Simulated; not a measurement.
Relative stability

The two ends of one reaction step of CH8ClNSi, singlet (PBE0-D4/def2-TZVP).

A:

Si1  (-1.086, -0.214, -0.101)
C2  (0.186, -1.439, 0.496)
H3  (-0.983, 0.168, -1.526)
H4  (-1.351, 0.925, 0.804)
Cl5  (-2.886, -1.293, -0.035)
H6  (1.506, 1.761, 0.524)
N7  (1.023, 1.535, -0.337)
H8  (-0.076, -1.771, 1.503)
H9  (1.193, -1.023, 0.511)
H10  (0.174, -2.318, -0.153)
H11  (1.724, 1.284, -1.024)
H12  (0.576, 2.385, -0.662)
(Å)

B:

```xyz
12
angstrom
Si -1.4605 1.3492 -0.9976
C 1.2376 -1.7597 1.0514
H -1.5538 1.1319 -2.4564
H -2.1343 2.5847 -0.5456
Cl -2.5097 -0.2155 -0.1310
H 0.2187 -1.3805 0.9808
N 0.1822 1.4435 -0.5681
H 1.3041 -2.4781 1.8681
H 1.9262 -0.9359 1.2426
H 1.5088 -2.2520 0.1173
H 0.8345 0.7577 -0.9149
H 0.4462 1.7545 0.3533
```

Basis: def2-TZVPP; cores frozen in the correlated methods. B3LYP uses VWN-RPA correlation.

Which structure is lower at CCSD(T), and by how much? (An estimate is asked for; the value comes from the calculation.)

The calculation gives: B, by 49.0 kJ/mol (electronic energy, against the other). By their contacts, A is a complex of CH₅ClSi ([CH3][SiH2][Cl]) + NH₃ and B is a complex of SiNH₄Cl ([NH2][SiH2][Cl]) + CH₄.

All methods give the same order:

```json
{"method": "SPW92", "E(B) − E(A) (kJ/mol)": "-34.3"}
{"method": "PBE-D4", "E(B) − E(A) (kJ/mol)": "-42.5"}
{"method": "BLYP-D4", "E(B) − E(A) (kJ/mol)": "-51.0"}
{"method": "r2SCAN-D4", "E(B) − E(A) (kJ/mol)": "-49.1"}
{"method": "B97M-V", "E(B) − E(A) (kJ/mol)": "-49.8"}
{"method": "PBE0-D4", "E(B) − E(A) (kJ/mol)": "-44.3"}
{"method": "B3LYP-D4", "E(B) − E(A) (kJ/mol)": "-52.4"}
{"method": "r2SCAN0-D4", "E(B) − E(A) (kJ/mol)": "-49.1"}
{"method": "BHLYP-D4", "E(B) − E(A) (kJ/mol)": "-54.7"}
{"method": "CAM-B3LYP-D4", "E(B) − E(A) (kJ/mol)": "-54.2"}
{"method": "wB97X-V", "E(B) − E(A) (kJ/mol)": "-48.7"}
{"method": "wB97M-V", "E(B) − E(A) (kJ/mol)": "-46.2"}
{"method": "B2PLYP", "E(B) − E(A) (kJ/mol)": "-55.3"}
{"method": "PBE-QIDH", "E(B) − E(A) (kJ/mol)": "-47.7"}
{"method": "RPA on PBE", "E(B) − E(A) (kJ/mol)": "-49.6"}
{"method": "HF", "E(B) − E(A) (kJ/mol)": "-69.5"}
{"method": "MP2", "E(B) − E(A) (kJ/mol)": "-50.1"}
{"method": "CCSD", "E(B) − E(A) (kJ/mol)": "-51.5"}
{"method": "CCSD(T)", "E(B) − E(A) (kJ/mol)": "-49.0"}
```

The T1 diagnostic stays at or below 0.009.

Labels in which every atom is bracketed show which atoms are joined, not bond orders.

For scale, one of the runs: CCSD(T)/def2-TZVPP, 258 basis functions, launched by `dft run in.yaml --threads 4 --pin off --events-out ev --progress --plain --max-ram 9574MiB`. Hardware: 4 CPU threads of an Arm Neoverse V2, shared host. Wall time 110 s; peak host memory 5.7 GiB.
